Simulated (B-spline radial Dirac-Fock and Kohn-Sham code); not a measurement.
## Binding energies of At²⁷⁺ at several levels of theory

System: At²⁷⁺, configuration [Kr] 4d10 4f12.

The density-functional columns are spherical, spin-unpolarised Dirac-Kohn-Sham results without Breit or QED terms: −ε is minus the orbital energy of the initial state and ΔSCF the difference of two total energies. The reference in the last column comes from relaxed Dirac-Fock hole states (ΔSCF) with Breit and QED corrections and a finite nucleus. All numbers are from a B-spline atomic structure program, in eV; a selection of levels is shown. The Kohn-Sham columns are given as differences from the reference. For the 1s level of heavy atoms much of the gap between ΔSCF and the reference is the Breit and QED part, -558.5 eV here; for other levels the error of the functional can be larger.

| level | LDA −ε − DF | LDA ΔSCF − DF | Dirac-Fock |
| --- | --- | --- | --- |
| 1s | -144.8 | +550.4 | 96543.3 |
| 2s | -192.1 | -48.3 | 18298.3 |
| 2p1/2 | -130.8 | +51.8 | 17590.0 |
| 2p3/2 | -157.9 | -6.9 | 15018.1 |
| 3s | -115.2 | -62.4 | 5111.2 |
| 3p1/2 | -93.9 | -37.8 | 4794.2 |
| 3p3/2 | -94.1 | -43.2 | 4206.6 |
| 3d3/2 | -71.3 | -12.5 | 3697.9 |
| 3d5/2 | -73.5 | -16.6 | 3576.1 |
| 4s | -64.6 | -35.7 | 1798.5 |
| 4p1/2 | -55.4 | -26.4 | 1658.4 |
| 4p3/2 | -54.8 | -27.5 | 1504.7 |
| 4d3/2 | -40.9 | -13.5 | 1277.2 |
| 4d5/2 | -41.0 | -14.1 | 1247.8 |
| 4f | -26.3 | +1.2 | 950.7 |

Values without a named source are computed, but for edge energies of neutral atoms, which are taken from tables.
